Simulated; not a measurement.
A set of 12 reactions (redistribution), with CCSD(T)/CBS values in kJ/mol:

| reaction | ΔE |
| --- | --- |
| `N[SiH2][SiH2]S` + `O[SiH](O)N[SiH3]` → `O[SiH2][SiH2]S` + `N[SiH](O)N[SiH3]` | 7.6 |
| `O[SiH](Cl)[SiH2][SiH3]` + `CO[SiH](Cl)O[SiH3]` → `CO[Si@H](Cl)[Si@H](O)Cl` + `[SiH3]O[SiH2][SiH3]` | 50.7 |
| `C[O][In]([OH])[F]` + `CCB(S)O[SiH3]` → `C[CH2][In]([OH])[F]` + `COB(S)O[SiH3]` | -99.6 |
| `C[SiH2][GaH][Br]` + `B[C@@H](F)[C@H](O)F` → `C[SiH2][GaH][CH](O)F` + `BC(F)Br` | 190.3 |
| `N[SiH](Cl)[InH2]` + `CO[SiH2]N` → `N[SiH2]O[SiH](N)Cl` + `[CH3][InH2]` | -187.2 |
| `[F][Sn][N]([SiH3])[SiH3]` + `C[CH2][Zn][CH3]` → `C[CH2][Sn][F]` + `[CH3][Zn][N]([SiH3])[SiH3]` | 26.2 |
| `O[SiH](Cl)[SiH2][SiH3]` + `O[CH]1[NH][GeH2]1` → `[SiH3][CH]1[NH][GeH2]1` + `O[SiH2][SiH](O)Cl` | -169.8 |
| `O=C=[N][Sn]([Cl])([Cl])[Cl]` + `C#CB(F)F` → `C#[C][Sn]([Cl])([Cl])[Cl]` + `O=C=NB(F)F` | -29.0 |
| `B[Se][GeH3]` + `F[SiH2][SiH](F)S` → `F[SiH](S)[GeH3]` + `B[Se][SiH2]F` | -34.0 |
| `C[O][In]([OH])[F]` + `[NH2][Ga]([Cl])[O][SiH3]` → `[OH][In]([F])[O][SiH3]` + `C[O][Ga]([NH2])[Cl]` | -3.8 |
| `B[Se][GeH3]` + `CBCl` → `C[Se][GeH3]` + `BBCl` | 165.0 |
| `C[Si]C(C)C` + `NCO[SiH2]Cl` → `CC(C)[Si]N` + `CCO[SiH2]Cl` | -135.6 |

Calculated with an electronic-structure code (gas phase, PBE0-D4/def2-TZVP geometries, no zero-point term in ΔE). CCSD(T)/CBS is the MP2 limit (def2-TZVPP, def2-QZVPP) plus CCSD(T) − MP2 in def2-TZVPP, frozen cores. This one scheme is used for every species. DFT in def2-TZVPP. B3LYP here is the variant with VWN-RPA as its local correlation; programs differ in this. Elements past krypton have def2 core potentials. For Br, Ga, Ge, In, Se, Sn outer-core shells are correlated without core-valence functions, which leaves a few kJ/mol of doubt a bond. Scalar relativity is left out up to krypton. Each species was taken in one conformer, which may not be the lowest. Close contacts that the SMILES don't draw, and that count in the energies: Br···B 2.28 Å in `BC(F)Br`.

Question: Give the mean, mean absolute and largest difference (level minus CCSD(T)/CBS, kJ/mol) for: PBE-D4, PBE0-D4, ωB97X-V, ωB97M-V, B2PLYP, PBE, PBE0, B3LYP, HF/def2-TZVPP, SCS-MP2/def2-TZVPP, CCSD(T)/def2-TZVPP, HF/def2-QZVPP, SCS-MP2/def2-QZVPP, CCSD/CBS(def2). (Estimate.)

Answer: Computed: 
| level | mean | mean absolute | largest |
| --- | --- | --- | --- |
| PBE-D4 | 5.8 | 12.5 | 57.0 |
| PBE0-D4 | 4.1 | 7.0 | 35.9 |
| ωB97X-V | 2.3 | 4.6 | 15.4 |
| ωB97M-V | 1.7 | 3.2 | 22.7 |
| B2PLYP | 1.6 | 3.2 | 18.0 |
| PBE | 5.9 | 12.2 | 56.3 |
| PBE0 | 4.2 | 7.2 | 35.0 |
| B3LYP | 3.8 | 7.4 | 42.1 |
| HF/def2-TZVPP | 4.4 | 11.3 | 59.7 |
| SCS-MP2/def2-TZVPP | -1.8 | 3.3 | -13.2 |
| CCSD(T)/def2-TZVPP | 0.3 | 1.9 | 6.2 |
| HF/def2-QZVPP | 3.9 | 11.3 | 59.2 |
| SCS-MP2/def2-QZVPP | -2.2 | 3.4 | -17.9 |
| CCSD/CBS(def2) | 0.0 | 2.1 | 10.6 |

The largest T1 diagnostic in the set is 0.017, for `C[O][In]([OH])[F]` (customary mark 0.02).

CCSD(T)/CBS is a level of theory with its own doubt, and the functionals carry their triple-zeta basis error, so these figures describe this set and don't rank the functionals.

Wall times of runs on species here (6 to 15 atoms): PBE-D4/def2-TZVPP single point (45 runs), 0.95 to 11 s each on 2 to 4 threads, plus one NVIDIA H100 GPU for 7 of the runs; wB97X-V/def2-TZVPP single point (45 runs), 2.8 to 20 s each on 2 to 4 threads, plus one NVIDIA H100 GPU for 7 of the runs; wB97M-V/def2-TZVPP single point (45 runs), 3.5 to 28 s each on 2 to 4 threads, plus one NVIDIA H100 GPU for 7 of the runs; MP2/def2-QZVPP single point (42 runs), 4 to 44 s each on 2 to 4 threads, plus one NVIDIA H100 GPU for 8 of the runs; PBE0-D4/def2-TZVP relaxation (45 runs), 9 s to 3.1 min each on 2 to 4 threads, plus one NVIDIA H100 GPU for 11 of the runs; PBE0-D4/def2-TZVP vibrational analysis (32 runs), 31 s to 5.1 min each on 2 to 4 threads, plus one NVIDIA H100 GPU for 4 of the runs. They ran on various AMD EPYC, Arm Neoverse and Intel Xeon processors (where recorded). Some hosts and some GPUs were shared, so the times are rough. The program was a development build.
